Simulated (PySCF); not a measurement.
Members of one series of related molecules.

All values: wB97X-D/def2-SVPD (PySCF) at GFN2-xTB geometries, gas phase, one conformer each. Core orbitals are frozen in the response; Δα² is half the sum of the squared differences of the principal polarisabilities.

Question: Rank by dipole moment, highest first.
A. `CC1=N[Si@@H](C)C1`
B. `[CH3:1]/[CH:2]=[N:3]\[SiH:4]([CH3:5])[CH3:6]` with C2–N3–Si4–C5 -122°
C. `[CH2:1]=[N:2][SiH:3]([CH3:4])[CH3:5]` with C1–N2–Si3–C4 -123°

Answer: A (2.19 D), B (1.59 D), C (0.90 D).

Question: Rank by HOMO energy, highest first.
A. `C[Si](/N=C\C)(Cl)C`
B. `C=N[SiH](C)C`
C. `C/C=N\[SiH](C)C`

Answer: C (-8.53 eV), B (-8.73 eV), A (-8.88 eV).

All values together:

```
            SMILES                          change     formula  μ (D)  HOMO (eV)  LUMO (eV)  α (Å³)  Δα (Å³)  electrons  α per electron (Å³)
   C/C=N\[SiH](C)C                          parent    C4H11NSi   1.59      -8.53       1.47   12.51     4.14         56                0.223
      C=N[SiH](C)C  terminal C group replaced by H     C3H9NSi   0.90      -8.73       1.17   10.65     3.05         48                0.222
 CC1=N[Si@@H](C)C1   ring closed by a new C-C bond     C4H9NSi   2.19      -8.52       1.75   11.52     4.30         54                0.213
C/C=N\[Si](C)(C)Cl          H on Si replaced by Cl  C4H10ClNSi   1.60      -8.88       1.19   14.11     3.63         72                0.196
```

Conformers: `[CH3:1]/[CH:2]=[N:3]\[SiH:4]([CH3:5])[CH3:6]` with C2–N3–Si4–C5 -122°; `[CH2:1]=[N:2][SiH:3]([CH3:4])[CH3:5]` with C1–N2–Si3–C4 -123°; `[CH3:1]/[CH:2]=[N:3]\[Si:4]([CH3:5])([CH3:6])[Cl:7]` with C2–N3–Si4–C5 121°.

Give the shifts from the parent, `C/C=N\[SiH](C)C`.

```tsv
SMILES	change in μ (D)	change in HOMO (eV)	change in LUMO (eV)	change in mean α (Å³)
C=N[SiH](C)C	-0.69	-0.20	-0.30	-1.86
CC1=N[Si@@H](C)C1	+0.60	+0.01	+0.28	-0.99
C/C=N\[Si](C)(C)Cl	+0.01	-0.35	-0.28	+1.60
```

Time and hardware: 4 timed runs behind this (TDDFT wB97X-D/def2-SVPD; inputs of 14 to 17 atoms) took 31 to 62 s of wall time each, on one thread of Arm Neoverse V1. The hosts were shared, so the times are rough.
